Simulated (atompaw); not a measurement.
Building the PAW (atompaw) potential for Ra (PBE, scalar-relativistic).

radium (Ra), PAW, made with atompaw 4.2.0.5 (PBE, scalar-relativistic). Core [Xe] 4f14 5d10, reference 6s2 6p6 6d0 7s0 7p0 (charge +2). Waves: 6s (bound): rc 1.85 bohr; 7s (bound, empty): rc 3.00 bohr; 6p (bound): rc 3.00 bohr; 7p (bound, empty): rc 3.00 bohr; 6d (bound, empty): rc 3.00 bohr; 6d channel at 3.9 Ry: rc 3.00 bohr. Local part: bessel scheme, radius 2.85 bohr. Core correction: smooth core density matched at 2.75 bohr. Augmentation charge: sinc compensation charge, radius 2.95 bohr; PAW radius 3.00 bohr; waves and projectors: modrrkj vanderbiltortho.

All-electron outer shells of the reference configuration (PBE, scalar-relativistic, ld1.x):

| shell | level (eV) | outermost node (bohr) | outermost maximum (bohr) |
| --- | --- | --- | --- |
| 5d | -81.59 | 0.46 | 0.88 |
| 6s | -47.24 | 0.86 | 1.53 |
| 6p | -28.66 | 0.98 | 1.82 |
| 7s | -12.59 | 1.97 | 3.62 |
| 6d | -11.67 | 1.22 | 2.68 |
| 7p | -8.62 | 2.44 | 4.53 |

What the tests gave:

| Property | Result |
| --- | --- |
| Cutoffs needed | 12 Ry and 25 Ry (the cutoffs (Ry, on a coarse ladder) from which the occupation-weighted sum of valence levels, in a spherical-Bessel basis at the reference potential, stays within 10 and 1 mRy of its value at 400 Ry) |
| Ghost test | no extra level below or beside the all-electron valence levels (s, p, d, f tested) (spherical-Bessel basis up to 400 Ry, 20 bohr box) |
| Lowest eigenvalue of the overlap operator | 0.53 (s channel) |
| Overlap eigenvalues printed by atompaw (projector basis) | 0.544, 0.545, 1.21, 3.54, 9.58, 31 |
| Share of each valence orbital outside the PAW sphere | 6s 2 %, 7s 80 %, 6p 9 %, 7p 91 %, 6d 51 % |

Generation and tests took about 30 s on one core of a shared server CPU.
